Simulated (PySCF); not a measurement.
PySCF input:

```python
from pyscf import gto, scf, dft

mol = gto.M(
    atom='''
    Al   -0.00000000   -0.00000000   -0.02370278
    O    -0.00000000   -0.00000000   -1.72887262
    F     0.00000000    0.00000000    1.57101302
    ''',
    basis='def2-tzvpd',
    charge=1,
    spin=1,
    symmetry='C2v',
    verbose=4,
)

mf = dft.UKS(mol, xc='bp86').density_fit(auxbasis='def2-universal-jkfit')
mf.grids.level = 3
mf.conv_tol = 1e-9
mf.max_cycle = 100
mf.max_memory = 1500
mf.kernel()
if not mf.converged:
    mf = mf.newton()
    mf.kernel(mf.make_rdm1())
mf.analyze()
```

Problem. What final total energy does it print?

Solution. -417.27121 Eh (BP86/def2-TZVPD).
